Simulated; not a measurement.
A nudged elastic band was laid between two geometries of CH₆INOSi (11 atoms, charge 0, multiplicity 1).

Theory: RKS CAM-B3LYP-D4/def2-SVP.

```
movable images  : 7
climbing image  : yes
spring          : 5.0 eV/Å²
optimiser       : quadratic models (default)
start path      : IDPP
force threshold : 0.05 eV/Å
iteration limit : 36
end points      : relaxed
```

Initial state:

```xyz
11
Properties=species:S:1:pos:R:3
N -1.194 0.740 -1.062
C -0.094 -0.216 -1.081
Si 0.787 -0.417 0.562
O -0.405 -0.756 1.658
I 1.851 1.733 1.173
H -1.857 0.500 -0.327
H -0.852 1.676 -0.849
H 0.631 0.061 -1.864
H -0.477 -1.209 -1.377
H 1.878 -1.426 0.588
H -0.202 -0.743 2.599
```

Final state:

```xyz
11
Properties=species:S:1:pos:R:3
N -1.284 0.542 -0.204
C -0.226 -0.240 -0.852
Si 1.109 -0.445 0.464
O 0.259 -0.675 1.855
I 2.410 1.660 0.532
H -2.162 0.487 -0.716
H -1.027 1.528 -0.162
H 0.142 0.164 -1.813
H -0.613 -1.252 -1.057
H 2.083 -1.537 0.256
H -0.627 -0.289 1.716
```

(1) What changes between the two ends?

(2) Give the energies along the band, and the barrier.

(3) What is the geometry of the highest image?

(4) What are the harmonic wavenumbers there?

The band took 17 iterations and roughly 17 core-minutes.

Answers

(1) No bond is made or broken. The height of N1 over the plane of its neighbours goes from 0.38 to -0.37 Å.

(2) The run converged. The highest image is number 4 of 0 to 8, 0.186 eV above the first end and 0.275 eV above the last; the last end lies 0.089 eV below the first. A vibrational analysis at the climbing image gives one clearly imaginary mode, 580i cm⁻¹: a first-order saddle point.

| image | path coordinate (Å) | energy (eV) | height of N1 over the plane of its neighbours (Å) |
| --- | --- | --- | --- |
| 0 | 0.00 | 0.000 | 0.38 |
| 1 | 0.46 | 0.028 | 0.39 |
| 2 | 0.92 | 0.061 | 0.37 |
| 3 | 1.37 | 0.091 | 0.34 |
| 4 | 1.83 | 0.186 | 0.08 |
| 5 | 2.05 | 0.088 | -0.15 |
| 6 | 2.27 | -0.042 | -0.32 |
| 7 | 2.50 | -0.082 | -0.37 |
| 8 | 2.72 | -0.089 | -0.37 |

(3) 
```xyz
11
Properties=species:S:1:pos:R:3:forces:R:3
N -1.211 0.726 -0.540 0.00 0.00 0.00
C -0.182 -0.195 -0.963 0.00 0.00 0.00
Si 1.034 -0.490 0.444 0.00 0.01 -0.01
O 0.176 -0.865 1.804 0.00 -0.01 0.01
I 2.258 1.643 0.767 0.00 0.00 0.00
H -2.143 0.403 -0.340 0.00 0.00 0.00
H -0.962 1.655 -0.234 0.00 0.00 0.00
H 0.320 0.121 -1.896 0.00 0.00 0.00
H -0.648 -1.168 -1.193 0.00 0.00 0.00
H 2.050 -1.548 0.257 0.00 0.00 0.00
H -0.627 -0.339 1.914 0.00 0.01 -0.01
```

(4) 580i, 59, 132, 188, 197, 260, 330, 376, 419, 633, 723, 783, 819, 900, 933, 1009, 1133, 1289, 1312, 1437, 1591, 2293, 3025, 3097, 3646, 3776, 3868 cm⁻¹.

Run time: 9 min on 2 threads of Arm Neoverse V1 (shared host), peak memory 0.37 GiB.
